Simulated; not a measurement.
Values are calculated unless marked as measured or tabulated.
Neutral radium inside a hard spherical wall (all orbitals vanish at R), configuration held at [Rn] 7s2 and not refilled when levels cross. Code: a radial shooting solver on a logarithmic mesh with Libxc functionals. Model: scalar-relativistic Kohn-Sham, PBE, spin-polarised, spherical densities, finite nucleus; Fermi nuclear charge, rms radius 5.7211 fm. Eigenvalues in eV for spin up, with the zero of energy where the potential of the charges vanishes at infinity; a dash marks a level that is unbound or too diffuse for the functional's potential to be trusted. A positive occupied level is held by the wall or, in an anion where self-interaction has pushed it up, behind a barrier. The pressure on the wall is -dE/dV.

R (bohr)  E (hartree)  kinetic (hartree)    e(5d)    e(6s)    e(6p)   e(7s)  e(6d, empty)  e(7p, empty)  pressure (GPa)
free      -24962.9489          28827.761  -69.224  -34.921  -16.590  -3.280        -1.316        -1.011               0
15        -24962.9488          28827.762  -69.216  -34.914  -16.582  -3.274        -1.307        -0.973        0.000609
10        -24962.9430          28827.809  -68.916  -34.620  -16.298  -3.032        -1.027        -0.352           0.121
6         -24962.7622          28828.666  -66.212  -32.071  -13.929   0.659         1.890         6.258            11.1
5         -24962.4570          28829.980  -63.708  -29.895  -11.924   5.460         4.932        13.779            47.8
3         -24956.7525          28851.812  -41.831  -11.295    9.433  65.242        38.003        90.200            2500
2.5       -24948.7439          28879.534  -25.292    7.122   33.301  128.27        72.861        163.84            9460

Run times: 7 timed runs behind this needed 0.37 to 0.45 s of wall time each (median 0.41 s), on one thread (processor not recorded).
